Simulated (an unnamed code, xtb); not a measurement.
One start relaxed at several levels (xtb for GFN2-xTB, else the unnamed code in def2-TZVPD with def2 ECPs; the unnamed code runs restricted): [HfH3(OH)2]−, start shape: square pyramidal, O at the apex, trans H/H, H/O.

```xyz
8

Hf    -0.1260    -0.5154    -0.1177
O      0.6022     1.0283     1.5071
H      0.7753     0.6500     2.3834
O     -0.3990     0.8594    -2.0120
H     -0.1904     1.7963    -1.8720
H     -2.1262    -0.4502     0.1096
H     -0.1514    -2.2391     0.9241
H      1.6155    -1.1291    -0.9224
```
Charge -1, spin multiplicity 1.

The start has about Cs symmetry, which a relaxation tends to keep; saddle points are then followed down their imaginary modes, and whether a run stops on one can hang on numerical noise. Bonds are judged by distance (1.2 times the sum of covalent radii, 1.32 for bridging hydrogen, 1.5 where pieces are held stiffly; atoms across a flat four-ring of two O, N, S or halogen bridges, and doubly bridged s-block atoms, are not joined).

```json
[
 {"level": "GFN2-xTB", "first stationary point": "first-order saddle, 80i cm⁻¹", "lowering from it (kcal/mol)": "0.6", "final structure": "one hydroxyl bends its H towards Hf, close enough to count as an Hf–H bond by distance, centre six-coordinate on that count with largest angles of 169° and 126°, trans H/O (bonds: 2 Hf–O, 4 H–Hf, 2 H–O)", "point group": "Cs", "Hf–O bonds (Å)": "2.012 to 2.055", "O–H bonds (Å)": "0.962 to 0.963", "Hf–H bonds (Å)": "1.903 to 2.400", "lowest mode (cm⁻¹)": "87", "rough cost (core-s, shared machine)": "-"},
 {"level": "PBE", "first stationary point": "first-order saddle, 100i cm⁻¹", "lowering from it (kcal/mol)": "0.2", "final structure": "same bonds, five-coordinate with largest angles of 141° and 137°", "point group": "C1", "Hf–O bonds (Å)": "1.997 to 2.015", "O–H bonds (Å)": "0.967 to 0.969", "Hf–H bonds (Å)": "1.927 to 1.950", "lowest mode (cm⁻¹)": "99", "rough cost (core-s, shared machine)": "300"},
 {"level": "PBE0", "first stationary point": "first-order saddle, 125i cm⁻¹", "lowering from it (kcal/mol)": "0.3", "final structure": "same bonds, five-coordinate with largest angles of 144° and 137°", "point group": "C1", "Hf–O bonds (Å)": "1.980 to 2.003", "O–H bonds (Å)": "0.955 to 0.957", "Hf–H bonds (Å)": "1.921 to 1.946", "lowest mode (cm⁻¹)": "100", "rough cost (core-s, shared machine)": "500"}
]
```

Spin–orbit coupling is left out, which matters for heavy atoms.
GFN2-xTB: Another start of this set ends 4.45 kcal/mol lower at this level (trigonal bipyramidal, trans O/O; C2v).
PBE: Another start of this set ends 1.06 kcal/mol lower at this level (distorted trigonal bipyramidal, trans O/O; that end against this one: sorted bond angles differing by up to 49°; H–O–Hf–O torsions 0° against 11/124°; C2v).
PBE0: Another start of this set ends 0.26 kcal/mol lower at this level (distorted trigonal bipyramidal, trans O/O; that end against this one: sorted bond angles differing by up to 51°; H–O–Hf–O torsions 0° against 10/120°; C2v).
